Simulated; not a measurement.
Ionisation ladder of polonium, from Po I to Po XXII. Each ion is in the ground configuration listed by NIST, and IE = E(next ion) - E(this ion). Method: non-relativistic Kohn-Sham, LDA (Slater exchange, Perdew-Wang correlation), spin-unpolarised, spherical densities, point nucleus; relativity is left out, which matters for an element this heavy; computed with a radial shooting solver on a logarithmic mesh with Libxc functionals.

species,configuration,E (hartree),"IE, Delta-SCF (eV)",-e(HOMO) (eV),HOMO,<r> HOMO (bohr),"IE, NIST (eV)",kind,error (eV)
Po I,[Hg] 6p4,-20671.2217,9.484,5.929,6p,2.87,8.418,exp.,+1.066
Po II,[Hg] 6p3,-20670.8731,17.160,13.191,6p,2.68,19,semi-emp.,-2.140
Po III,[Hg] 6p2,-20670.2425,25.526,21.243,6p,2.53,27,semi-emp.,-1.774
Po IV,[Hg] 6p1,-20669.3044,34.423,29.899,6p,2.42,36,theory,-1.577
Po V,[Hg],-20668.0394,53.924,48.622,6s,2.07,57,theory,-3.076
Po VI,[Xe] 4f14 5d10 6s1,-20666.0577,64.656,59.270,6s,2.01,69,theory,-4.444
Po VII,[Xe] 4f14 5d10,-20663.6817,112.50,103.15,5d,1.12,108,theory,+4.5
Po VIII,[Xe] 4f14 5d9,-20659.5474,131.64,121.96,5d,1.10,125,theory,+6.6
Po IX,[Xe] 4f14 5d8,-20654.7098,151.41,141.42,5d,1.08,146,theory,+5.3
Po X,[Xe] 4f14 5d7,-20649.1456,171.77,161.49,5d,1.06,166,theory,+5.8
Po XI,[Xe] 4f14 5d6,-20642.8333,192.68,182.13,5d,1.04,186,theory,+6.7
Po XII,[Xe] 4f14 5d5,-20635.7524,214.12,203.32,5d,1.02,209,theory,+5.1
Po XIII,[Xe] 4f14 5d4,-20627.8835,236.07,225.01,5d,1.01,235,theory,+1.1
Po XIV,[Xe] 4f14 5d3,-20619.2082,258.49,247.20,5d,0.993,257,theory,+1.5
Po XV,[Xe] 4f14 5d2,-20609.7090,281.36,269.85,5d,0.978,281,theory,+0.4
Po XVI,[Xe] 4f14 5d1,-20599.3690,304.68,292.95,5d,0.964,304,theory,+0.7
Po XVII,[Xe] 4f14,-20588.1724,401.58,388.68,5p,0.874,416,theory,-14.4
Po XVIII,[Kr] 4d10 4f14 5s2 5p5,-20573.4145,427.60,414.54,5p,0.865,444,theory,-16.4
Po XIX,[Kr] 4d10 4f14 5s2 5p4,-20557.7006,453.92,440.71,5p,0.857,473,theory,-19.1
Po XX,[Kr] 4d10 4f14 5s2 5p3,-20541.0195,480.52,467.17,5p,0.849,502,theory,-21.5
Po XXI,[Kr] 4d10 4f14 5s2 5p2,-20523.3608,507.36,493.90,5p,0.841,560,theory,-52.6
Po XXII,[Kr] 4d10 4f14 5s2 5p1,-20504.7155,534.40,520.85,5p,0.833,590,theory,-55.6

Reference values: NIST Atomic Spectra Database (exp. = measured, semi-emp. = semi-empirical, theory = theoretical value adopted there). Errors are taken from the NIST values before rounding. The ionisation energy per charge of the ion left behind rises most, in proportion, at Po VII ([Xe] 4f14 5d10), from 10.776 to 16.071 eV. Against the entries that are not theoretical the mean signed error is -1.6 % and the largest +12.7 %. Relativity is left out here, which matters for elements this heavy. Spin polarisation and multiplet splitting are left out, so open shells lie too high by an amount that depends on their filling.

Beside tabulated values, note that spin-unpolarised runs miss the spin-polarisation part of the exchange energy of open shells.

Timing: 23 timed runs behind this took 0.09 to 0.12 s of wall time each (median 0.11 s), on one thread (processor not recorded).
